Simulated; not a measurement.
Reactions of CH₆BGaTe, SMILES `C[B]([GaH2])[TeH]`.

Calculated with an electronic-structure code (gas phase, PBE0-D4/def2-TZVP geometries, no zero-point term in ΔE). CCSD(T)/CBS adds triple-zeta CCSD(T) − MP2 to the extrapolated MP2 energy (def2 sets, frozen cores). This one scheme is used for every species. DFT in def2-TZVPP. def2 core potentials past Kr. For As, Ga, Sb, Te outer-core shells are correlated without core-valence functions, which leaves a few kJ/mol of doubt a bond. Scalar relativity is left out up to krypton. One conformer a species, not always the lowest. Close contacts that the SMILES don't draw, and that count in the energies: Ga···O 2.20 Å in `O[Si](O)(O)[O][GaH2]`.

```csv
reaction,CCSD(T)/CBS(def2) (kJ/mol)
`C[B]([GaH2])[TeH]` + `NB1CS1` → `[GaH2][NH]B1CS1` + `CB[TeH]`,-65
`C[B]([GaH2])[TeH]` + `OBO` → `OB(O)[TeH]` + `C[BH][GaH2]`,?
`C[B]([GaH2])[TeH]` + `[OH][SbH2]` → `[GaH2][O][SbH2]` + `CB[TeH]`,?
`C[B]([GaH2])[TeH]` + `O[Si](O)(O)O` → `O[Si](O)(O)[O][GaH2]` + `CB[TeH]`,-103
`C[B]([GaH2])[TeH]` + `N[AsH2]` → `N[AsH][TeH]` + `C[BH][GaH2]`,23
`C[B]([GaH2])[TeH]` + PH₃ → `[PH2][GaH2]` + `CB[TeH]`,-56
`C[B]([GaH2])[TeH]` + `C=C=N` → `N=C=[CH][GaH2]` + `CB[TeH]`,-48
`C[B]([GaH2])[TeH]` + `NCF` → `NC(F)[TeH]` + `C[BH][GaH2]`,?
`C[B]([GaH2])[TeH]` + `PP` → `P[PH][GaH2]` + `CB[TeH]`,-61
```

Q: Fill in the missing values. (Estimate.)

A: The calculation gave: `C[B]([GaH2])[TeH]` + `OBO` → `OB(O)[TeH]` + `C[BH][GaH2]`: +60.5 kJ/mol; `C[B]([GaH2])[TeH]` + `[OH][SbH2]` → `[GaH2][O][SbH2]` + `CB[TeH]`: -86.9 kJ/mol; `C[B]([GaH2])[TeH]` + `NCF` → `NC(F)[TeH]` + `C[BH][GaH2]`: +148.6 kJ/mol.

Largest T1 diagnostic: 0.016, for `[GaH2][O][SbH2]`.

Wall-clock times of runs on species here (4 to 11 atoms): PBE0-D4/def2-TZVPP single point (21 runs), 0.6 to 14 s each on 2 to 4 threads, plus one NVIDIA H100 GPU for one of the runs; PBE0-D4/def2-TZVP vibrational analysis (20 runs), 8.5 s to 4.1 min each on 2 to 4 threads, plus one NVIDIA H100 GPU for 2 of the runs. They ran on various AMD EPYC, Arm Neoverse and Intel Xeon processors (where recorded). Some hosts and some GPUs were shared, and the program was a development build.
